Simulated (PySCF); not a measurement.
**Fr⁷⁷⁺: ionisation energy**

Fr⁷⁷⁺ [Ne] (1S) → Fr⁷⁸⁺ [He] 2s2 2p5 (2P), as a difference of total energies. Computed with PySCF 2.14 in an uncontracted even-tempered set (18 s from 62 bohr⁻², ratio 2.2; 13 p from 80 bohr⁻², ratio 2.2; 5 d from 310 bohr⁻², ratio 2.4; 5 f from 460 bohr⁻², ratio 2.4; 4 g from 690 bohr⁻², ratio 2.4), with scalar relativity by spin-free X2C-1e. Correlated levels: nothing frozen; virtual orbitals above 40 to 60 times the deepest correlated orbital energy dropped. The calculations carry no spin-orbit coupling.

```tsv
method	ionisation energy (eV)
UHF	23234.3
LDA	23225.4
PBE	23228.0
PBE0	23230.1
r2SCAN	23235.8
BHandHLYP	23232.9
PW91	23230.2
MP2 (all electrons)	23236.4
SCS-MP2 (all electrons)	23236.2
```

Q: How much does correlation contribute at MP2 (all electrons)?

A: 23236.4 − (23234.3) = 2.1 eV, measured against UHF.

A first-order spin-orbit estimate (lowest level to lowest level, LS coupling) adds -888.8 eV.

For this ion Breit and QED terms and the two-electron picture change, all absent here, outweigh the differences among the correlated methods.

For comparison: 22330 ± 120 eV (theoretical estimate listed by NIST; NIST Atomic Spectra Database, ionization energies).
